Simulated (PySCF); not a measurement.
## Excitation energy of Ra by level of theory

Ra [Rn] 7s2 (1S) → Ra [Rn] 7p2 (3P), as a difference of total energies. Computed with PySCF 2.14 in ANO-RCC-VTZP (9s8p5d3f2g, 97 functions), with the spin-free X2C one-electron Hamiltonian (Gaussian nucleus). Correlated levels: valence: [Rn] frozen. The calculations carry no spin-orbit coupling.

```json
{"method": "UHF", "excitation energy (eV)": "3.848"}
{"method": "MP2 (valence)", "excitation energy (eV)": "4.174"}
{"method": "SCS-MP2 (valence)", "excitation energy (eV)": "4.310"}
{"method": "CCSD (valence)", "excitation energy (eV)": "3.876"}
```

Task: How much does correlation contribute at MP2 (valence)?

Result: 4.174 − (3.848) = 0.326 eV, measured against UHF.

Spin-orbit coupling is strong in these open shells (close to jj coupling). The scalar numbers leave it out and a first-order estimate fails, so it can dominate the gap to the real levels.

The basis was made for the ground configuration and has no added diffuse functions, so the excitation energy can come out too high.

With two correlated electrons CCSD is exact in that space.

The coupled-cluster amplitudes are large for the upper state (T1 above 0.03 or a double amplitude above 0.15), so a single reference is strained.
